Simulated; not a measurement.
Neutral rutherfordium, 104 electrons, occupied as [Rn] 5f14 6d2 7s2 (the NIST ground configuration). Method: scalar-relativistic Kohn-Sham, SOGGA, spin-polarised, spherical densities, point nucleus; open shells are filled with parallel spins first (spin-orbit coupling, left out, can overturn this in heavy ions); computed with a radial shooting solver on a logarithmic mesh with Libxc functionals.

Normalised radial functions P(r) = r R(r), r in bohr:

```
   r/bohr * 6p up, o 7s up, + 7s down (the largest magnitude, 0.954, reaches the edge; | marks zero, & curves that meet)
0.0005687                             *&
0.0007831                             *&
  0.00107                             *&
 0.001473                             *&
 0.002029                             *&
 0.002794                             |&
 0.003817                             |&
 0.005257                             |&
 0.007239                             |&*
  0.00997                             &  *
  0.01362                             &   *
  0.01876                            &|    *
  0.02583                           & |    *
  0.03557                           & |   *
   0.0486                             &*
  0.06692                         *   | &
  0.09216                      *      |  &
   0.1269                          *  |&
   0.1734                          &  |     *
   0.2388                          &  |         *
   0.3288                            *|  &
   0.4528               *             |    &
   0.6186                     *      &|
    0.852                     &       |            *
    1.173                        &    |                          *
    1.616                             |      &                *
    2.207                             |            *  &
     3.04                             |   *            +o
    4.186                             |*          o+
    5.765                             *    o+
    7.876                             * &
    10.85                             &
```

6p up: eigenvalue -33.510 eV, 4 radial nodes at r = 0.0504, 0.143, 0.322, 0.708 bohr, <r> = 1.46 bohr, 90 % of the charge inside 2.12 bohr. 7s up: eigenvalue -6.188 eV, 6 radial nodes at r = 0.0120, 0.0512, 0.133, 0.288, 0.596, 1.36 bohr, <r> = 3.23 bohr, 90 % of the charge inside 4.75 bohr. 7s down: eigenvalue -5.158 eV, 6 radial nodes at r = 0.0120, 0.0512, 0.133, 0.288, 0.595, 1.36 bohr, <r> = 3.32 bohr, 90 % of the charge inside 4.93 bohr.

Cost: the calculation behind this took 0.5 s (wall time) on one thread (processor not recorded).
